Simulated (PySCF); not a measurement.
Structure problem from calculated spectra and properties.

Formula: CH3BCl2.

| Quantity | Value |
| --- | --- |
| NMR, other nuclei | isotropic shieldings of nuclei other than C and H, by class: 30 (1 B), 649 (2 Cl) ppm [GIAO B3LYP/pcSseg-1] |
| Triplet | lowest triplet excitation (Tamm–Dancoff): 6.00 eV [TDA wB97X-D/def2-SVPD] |
| UV, first state | lowest singlet excitation: 6.24 eV (199 nm, f = 0.000) [TDDFT wB97X-D/def2-SVPD] |
| Dipole | 1.56 D [wB97X-D/def2-SVPD] |
| 1H NMR | chemical shifts (computed TMS as zero) by class: 1.16 (3 H) ppm [GIAO B3LYP/pcSseg-1] |
| 13C NMR | chemical shifts (computed TMS as zero) by class: 15.7 (1 C) ppm [GIAO B3LYP/pcSseg-1] |
| Rotational structure | rotational constants A, B, C: 6.007, 3.142, 2.090 GHz [PBE0-D3(BJ)/def2-SVP] |
| XPS | B1s 198.5, Cl2p3/2 206.5 (×2), C1s 290.9, Cl1s 2829.1 (×2) eV [ΔSCF SCAN, pcX-2 on the ionised atom, pcseg-1 elsewhere, spin-free X2C, 2p3/2 from a spin–orbit splitting computed afterwards within the 2p shell] |

The electronic properties come from PySCF, for the isolated species, density fitting. Levels stand in brackets. Geometry: PBE0-D3(BJ)/def2-SVP; no solvent, vibrations or thermal averaging. Each NMR value is the plain mean over a class of atoms that symmetry, rotation or inversion makes alike.

Question: What is the compound? Reason from the data.

Answer: The one carbon: carbon bonded to B and 3 H (15.7 ppm). All hydrogens form one class (1.16 ppm): hydrogen on carbon. The other shieldings belong to: 30 ppm, boron bonded to C and 2 Cl; 649 ppm, chlorine bonded to B. The core levels belong to: B1s 198.5 eV, boron bonded to C and 2 Cl; Cl2p3/2 206.5 eV, chlorine bonded to B; C1s 290.9 eV, carbon bonded to B and 3 H; Cl1s 2829.1 eV, chlorine bonded to B. One atom of each topological class was ionised and stands for its class. By its constants the optimised geometry is an asymmetric top. Structure: BCl2Me (`CB(Cl)Cl`). The assignments are read from this structure; whether some other isomer fits the data as well wasn't checked.

Timing: 4 timed runs behind this (inputs of 7 atoms) needed 3.6 to 11 s of wall time each, on one thread (processor not recorded). Among them: B3LYP/pcSseg-1 NMR shielding, 3.6 s; TDDFT wB97X-D/def2-SVPD, 6.2 s; PBE0-D3(BJ)/def2-SVP geometry optimisation, 8.3 s. Each time covers all that its run computed.
